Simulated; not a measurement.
CH5FOSi, SMILES `FCO[SiH3]`. The species carries charge 0 and has multiplicity 1.

| atom | x (Å) | y (Å) | z (Å) |
| --- | --- | --- | --- |
| F1 | 0.580 | 1.397 | 1.271 |
| C2 | 0.601 | 0.020 | 1.216 |
| O3 | 0.675 | -0.409 | -0.083 |
| Si4 | -0.505 | -0.135 | -1.217 |
| H5 | 1.494 | -0.318 | 1.747 |
| H6 | -0.314 | -0.328 | 1.711 |
| H7 | -1.839 | -0.308 | -0.581 |
| H8 | -0.287 | -1.149 | -2.272 |
| H9 | -0.404 | 1.228 | -1.791 |

Problem. What are the harmonic wavenumbers in cm⁻¹ at PBE0-D4/def2-TZVP (finite differences of forces, unscaled)? (Estimate.)

Solution. Computed: 72, 112, 210, 536, 714, 736, 771, 939, 959, 964, 1052, 1170, 1223, 1290, 1448, 1530, 2217, 2248, 2263, 3026, 3111.

Problem. Is this a minimum?

Solution. Yes, all 21 modes are real.

Problem. Give the ideal-gas thermochemistry at 298.15 K and 1 bar (rigid rotor, harmonic oscillator; point group C1, symmetry number 1).

Solution. Zero-point energy 159.1 kJ/mol; H(298) − E = 176.2 kJ/mol; entropy 316.0 J/(mol·K), of which translation 163.5, rotation 105.2, vibration 47.2; G(298) − E = 82.0 kJ/mol. Modes under 100 cm⁻¹ are hindered rotations or soft bends, so the harmonic entropy is rough.

Problem. And at 400, 500, 600, 800 and 1000 K?

Solution. 
```tsv
T (K)	H − E (kJ/mol)	S (J/mol/K)	G − E (kJ/mol)
400	185.5	342.5	48.4
500	196.3	366.6	13.0
600	208.5	388.9	-24.8
800	236.4	428.9	-106.7
1000	267.7	463.7	-196.0
```

Wall times of runs on this molecule (9 atoms): PBE0-D4/def2-TZVP relaxation, 45 s; PBE0-D4/def2-TZVP vibrational analysis, 2 min. They ran on 2 threads of Arm Neoverse V1. The hosts were shared, and the program was a development build.
